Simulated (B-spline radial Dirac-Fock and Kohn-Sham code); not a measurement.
# Core and valence levels of Cf⁸⁶⁺

System: the Cf⁸⁶⁺ ion, 1s2 2s2 2p6 3s2; nuclear rms radius 5.8435 fm (A = 251).

Method: ΔSCF Dirac-Fock with Breit, self-energy and vacuum polarisation, finite nucleus, configuration average. Computed with a B-spline atomic structure program. The model has no electron correlation. Energies are counted from the vacuum level.

All terms are in eV, carry their sign (relaxation lowers the binding energy) and add up to the binding energy; ⟨r⟩ is the mean radius of the orbital in the initial state.

```
  subshell  −ε (Koopmans)  relaxation    Breit  self-energy  vacuum polarisation  binding energy  ⟨r⟩ (bohr)
    K (1s)       145073.8      -33.32  -577.16      -445.60               122.47        144140.2       0.012
   L1 (2s)        34809.4       -4.69   -71.39       -78.63                20.98         34675.7       0.050
L2 (2p1/2)        34013.3       -7.78  -121.09       -10.45                 3.24         33877.2       0.041
L3 (2p3/2)        28595.4       -4.50   -57.06        -8.29                -0.48         28525.1       0.051
   M1 (3s)        14117.2       -0.32   -18.56       -21.47                 5.73               ?       0.125
```

Question: Which binding energy belongs in the row of M1 (3s)?

Answer: 14082.5 eV, the sum of the terms in that row (to rounding).

For the deepest level, K (1s), the Breit terms make up -0.400 % of the binding energy, QED -0.224 % and orbital relaxation -0.023 %.

Spin-orbit splittings: 2p 5352.1 eV.

Going to the tabulated ground configuration of the next ion removes an electron from M1 (3s), computed at 14082.5 eV. NIST lists 14080 ± 240 eV as the ionisation energy of this species (theoretical), -2.54 eV from the computed value, within the stated uncertainty.
